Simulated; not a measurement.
Reactions of `CC(Br)=CF`.

Program: an electronic-structure code. Geometries: PBE0-D4/def2-TZVP. ΔE: electronic, gas phase. CCSD(T)/CBS adds triple-zeta CCSD(T) − MP2 to the extrapolated MP2 energy (def2 sets, frozen cores). This one scheme is used for every species. Double bonds are as drawn, so ΔE can hold a change between cis and trans. Functionals use def2-TZVPP. def2 core potentials past Kr. For Br, Sn outer-core shells are correlated without core-valence functions, which leaves a few kJ/mol of doubt a bond. Scalar relativity is left out up to krypton. One conformer a species, not always the lowest.

```json
{"reaction": "`C/C(Br)=C\\F` + `C[O][Sn]([OH])([O]C)[O]C` → `C[O][Sn]([O]C)([O]C)[O]C` + `F/C=C/Br`", "MP2/CBS(def2) (kJ/mol)": "92", "ωB97X-V (kJ/mol)": "78", "ωB97M-V (kJ/mol)": "81", "r2SCAN-D4 (kJ/mol)": "82", "CCSD(T)/CBS(def2) (kJ/mol)": "83"}
{"reaction": "`C/C(Br)=C\\F` + H–F → `F/C=C(\\F)Br` + CH₄", "MP2/CBS(def2) (kJ/mol)": "90", "ωB97X-V (kJ/mol)": "60", "ωB97M-V (kJ/mol)": "63", "r2SCAN-D4 (kJ/mol)": "56", "CCSD(T)/CBS(def2) (kJ/mol)": "78"}
{"reaction": "`C/C(Br)=C\\F` + `CCOC(=O)OC` → `CCCOC(=O)OC` + `F/C=C/Br`", "MP2/CBS(def2) (kJ/mol)": "25", "ωB97X-V (kJ/mol)": "21", "ωB97M-V (kJ/mol)": "21", "r2SCAN-D4 (kJ/mol)": "25", "CCSD(T)/CBS(def2) (kJ/mol)": "22"}
{"reaction": "`C/C(Br)=C\\F` + CH₃OH → `CO/C(C)=C\\F` + HBr", "MP2/CBS(def2) (kJ/mol)": "15", "ωB97X-V (kJ/mol)": "-2", "ωB97M-V (kJ/mol)": "0", "r2SCAN-D4 (kJ/mol)": "-1", "CCSD(T)/CBS(def2) (kJ/mol)": "7"}
```

Largest T1 diagnostic: 0.014, for `C[O][Sn]([OH])([O]C)[O]C`.

Wall-clock times of runs on species here (2 to 21 atoms): PBE0-D4/def2-TZVPP single point (12 runs), 0.15 to 6.5 s each on 2 to 4 threads, plus one NVIDIA H100 GPU for 4 of the runs; CCSD(T)/def2-TZVPP single point (12 runs), 0.25 s to 4.1 min each on 2 to 4 threads, plus one NVIDIA H100 GPU for 4 of the runs. They ran on various AMD EPYC, Arm Neoverse and Intel Xeon processors (where recorded). Some hosts and some GPUs were shared, so the times are rough. The program was a development build.
